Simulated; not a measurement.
CH₇GaO, singlet, at a GFN2-xTB geometry (such geometries of metal compounds can be far from the true shape); PBE/pcseg-1.

Here is a job for the program.
Input:
```yaml
crystal:
  periodic: [false, false, false]
  atoms:
    - {symbol: Ga, position_ang: [0.40981211, -0.20298852, -0.12588706]}
    - {symbol: H, position_ang: [1.13777247, -0.92203608, 1.05972926]}
    - {symbol: H, position_ang: [1.38525351, 0.74073875, -0.91717096]}
    - {symbol: C, position_ang: [-1.30780058, -0.85921382, -0.93432684]}
    - {symbol: H, position_ang: [-1.79882160, -0.07762836, -1.52393591]}
    - {symbol: H, position_ang: [-2.01103898, -1.17908800, -0.15890791]}
    - {symbol: H, position_ang: [-1.15845791, -1.71266717, -1.60214474]}
    - {symbol: O, position_ang: [-0.26484684, 1.35821583, 1.22551465]}
    - {symbol: H, position_ang: [-0.71766023, 2.17251415, 0.97672975]}
    - {symbol: H, position_ang: [0.42435533, 1.56036727, 1.87004309]}
basis:
  gaussian:
    orbitals: pcseg-1.json
hamiltonian:
  xc: pbe
```
The basis file holds pcseg-1 in the JSON format of the Basis Set Exchange.

### Question
Predict the main parts of the log of this run.

### Answer

```
Functional definition: PBE
1033 factors; their error is unknown
mean field evaluation 1: about -55545.0594 eV, gradient 7.7e1 eV
mean field evaluation 2: about -55519.8666 eV, gradient 1.2e2 eV
mean field evaluation 4: about -55557.7214 eV, gradient 8.4e0 eV
mean field evaluation 8: about -55557.8826 eV, gradient 2.4e-1 eV
mean field evaluation 16: about -55557.8422 eV, gradient 5.3e-5 eV
mean field -55557.84217719 eV, -2041.7130415539 hartree, gradient 5.3e-5 eV, S^2 0.000000; 0 other end points of the search recorded, 0 dependent functions left out
reference -55557.84221823 eV, -2041.7130430618 hartree; 26, 26 occupied and 64, 64 virtual orbitals, 1033 factors
Total energy: -55557.84221823 eV, -2041.7130430618 hartree
```
